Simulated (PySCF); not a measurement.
NICS in isomers of C8H9F.

Probes without a nucleus sit at each ring's centroid and 1 Å off its mean plane on both sides; NICS is minus the shielding there, NICSzz its component along the normal. Level: GIAO PBE0/pcSseg-1 (PySCF, non-relativistic, gas phase) on the GFN2-xTB geometries, one conformer each. Atom numbers follow the mapped SMILES.

Task: Order these rings by mean NICS(1)zz, lowest (most negative) first (ppm).
A. ring C2–C3–C4–C6 in `[CH2:1]=[C:2]1[CH:3]=[C:4]([F:5])/[C:6]1=[CH:7]\[CH2:8][CH3:9]`
B. ring C2–C3–C4–C6–C7–C9 in `[CH3:1][c:2]1[cH:3][c:4]([CH3:5])[cH:6][c:7]([F:8])[cH:9]1`
C. ring C3–C4–C5–C6–C7 in `[F:1][CH2:2][C:3]1=[CH:4][CH:5]=[CH:6][C:7]12[CH2:8][CH2:9]2`
D. ring C6–C7–C8 in `[CH2:1]=[CH:2][C@@H:3]1[CH:4]=[CH:5][C@@H:6]2[CH2:7][C@:8]12[F:9]`

Result: B (-26.1), D (-18.2), C (-12.1), A (1.7).

```tsv
SMILES	ring	NICS(0)	NICS(1)	NICS(1)zz	HOMA	rms pucker (Å)	ring atoms with four or more neighbours
Cc1cc(C)cc(F)c1	6-membered carbocycle; formal bonds all aromatic	-9.9	-11.0	-26.1	1.00	0.00	0
C=C[C@@H]1C=C[C@@H]2C[C@]12F	3-membered carbocycle; formal bonds all single	-37.8	-7.3	-18.2	–	0.00	3
FCC1=CC=CC12CC2	5-membered carbocycle; formal bonds 2 double, 3 single	-3.2	-5.7	-12.1	–	0.00	1
C=C1C=C(F)/C1=C\CC	4-membered carbocycle; formal bonds 1 double, 3 single	-3.0	-3.0	1.7	-0.81	0.00	0
```

NICS(0) gives another order. The isotropic NICS(1) gives the same order. HOMA uses Krygowski's 1993 parameters; it is left out where a ring has a four-coordinate atom, a triple bond, no multiple bond or a kind of bond without parameters. NICS(1) and NICS(1)zz are means over the two faces.

Timing: 4 timed runs behind this (PBE0/pcSseg-1 NMR shielding; inputs of 18 atoms) needed 25 to 48 s of wall time each, on one thread of various Arm Neoverse processors. The hosts were shared with other jobs, which can slow a run.
